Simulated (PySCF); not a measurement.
Someone meant to run HF/def2-SVP (PySCF) on CH2F (SMILES [CH2]F), doublet, with spin polarization of the paired electrons allowed, geometry from GFN2-xTB.

Input for PySCF:
```python
from pyscf import gto, scf

mol = gto.M(
    atom='''
C    -0.64566325    0.05423353    0.06571365
F     0.67813264   -0.05693569   -0.03196981
H    -1.19444638   -0.85777853   -0.05263065
H    -1.03476786    1.04479852   -0.05392294
''',
    basis='def2-svp',
    spin=1,
    verbose=4,
)

mf = scf.RHF(mol)
mf.kernel()
```

Output, abridged:

```
PySCF version 2.14.0

[INPUT] verbose = 4
[INPUT] num. atoms = 4
[INPUT] num. electrons = 17
[INPUT] charge = 0
[INPUT] spin (= nelec alpha-beta = 2S) = 1
[INPUT] symmetry False subgroup None
[INPUT] Mole.unit = angstrom
[INPUT] Symbol           X                Y                Z      unit          X                Y                Z       unit  Magmom
[INPUT]  1 C     -0.645663250000   0.054233530000   0.065713650000 AA   -1.220126711197   0.102486518468   0.124180801146 Bohr   0.0
[INPUT]  2 F      0.678132640000  -0.056935690000  -0.031969810000 AA    1.281484965728  -0.107592860813  -0.060414185154 Bohr   0.0
[INPUT]  3 H     -1.194446380000  -0.857778530000  -0.052630650000 AA   -2.257176528678  -1.620966497232  -0.099457514258 Bohr   0.0
[INPUT]  4 H     -1.034767860000   1.044798520000  -0.053922940000 AA   -1.955427857902   1.974383058151  -0.101899588431 Bohr   0.0

nuclear repulsion = 32.3357203666911
number of shells = 18
number of NR pGTOs = 62
number of NR cGTOs = 38
basis = def2-svp
ecp = {}

******** <class 'pyscf.scf.rohf.ROHF'> ********
method = ROHF
initial guess = minao
damping factor = 0
level_shift factor = 0
DIIS = <class 'pyscf.scf.diis.CDIIS'>
diis_start_cycle = 1
diis_space = 8
diis_damp = 0
SCF conv_tol = 1e-09
SCF conv_tol_grad = None
SCF max_cycles = 50
direct_scf = True
direct_scf_tol = 1e-13
num. doubly occ = 8  num. singly occ = 1
Set gradient conv threshold to 3.16228e-05
init E= -138.26631136211
  HOMO = -0.0715306556465727  LUMO = 0.168552768563039  gap/eV = 6.53300
cycle= 1 E= -138.241149898208  delta_E= 0.0252  |g|= 0.444  |ddm|=  1.3
  HOMO = -0.170752162739655  LUMO = 0.179447438360902  gap/eV = 9.52942
cycle= 2 E= -138.276939126167  delta_E= -0.0358  |g|= 0.257  |ddm|= 0.355
  HOMO = -0.10969834199039  LUMO = 0.201600779852034  gap/eV = 8.47088
cycle= 3 E= -138.290671667452  delta_E= -0.0137  |g|= 0.0485  |ddm|= 0.137
  HOMO = -0.100693863289252  LUMO = 0.205974924947468  gap/eV = 8.34488
cycle= 4 E= -138.291361402897  delta_E= -0.00069  |g|= 0.0109  |ddm|= 0.0365
  HOMO = -0.104431711957756  LUMO = 0.206036500086254  gap/eV = 8.44827
cycle= 5 E= -138.291435722895  delta_E= -7.43e-05  |g|= 0.00306  |ddm|= 0.0128
  HOMO = -0.103854837747019  LUMO = 0.206177172586425  gap/eV = 8.43640
cycle= 6 E= -138.291444067638  delta_E= -8.34e-06  |g|= 0.0007  |ddm|= 0.0055
  HOMO = -0.104086913111842  LUMO = 0.206193509360431  gap/eV = 8.44316
cycle= 7 E= -138.291444506176  delta_E= -4.39e-07  |g|= 0.00016  |ddm|= 0.00158
  HOMO = -0.104068591765326  LUMO = 0.206197764373191  gap/eV = 8.44278
cycle= 8 E= -138.291444533156  delta_E= -2.7e-08  |g|= 4.46e-05  |ddm|= 0.000337
  HOMO = -0.104071970209391  LUMO = 0.206196280641477  gap/eV = 8.44283
cycle= 9 E= -138.291444535556  delta_E= -2.4e-09  |g|= 1.7e-05  |ddm|= 0.000144
  HOMO = -0.104072227745614  LUMO = 0.206195736521916  gap/eV = 8.44282
cycle= 10 E= -138.291444535843  delta_E= -2.86e-10  |g|= 3.08e-06  |ddm|= 4.24e-05
  HOMO = -0.104071298167175  LUMO = 0.206195907880723  gap/eV = 8.44280
Extra cycle  E= -138.291444535848  delta_E= -5.54e-12  |g|= 1.32e-06  |ddm|= 4.11e-06
converged SCF energy = -138.291444535848
```

Problem. Find the mistake and give the fix.

Solution. A restricted method was typed for an open shell. The run ends without an error, but with the result of another method (restricted open-shell HF, valid in itself but without spin polarization): -138.29144 Eh against -138.29575 Eh for the intended input (2.70 kcal/mol). Signs: `method = ROHF` in the log, and <S^2> 0.75 in place of 0.76. Mend: use the unrestricted one.
```diff
-mf = scf.RHF(mol)
+mf = scf.UHF(mol)
 mf.kernel()
```
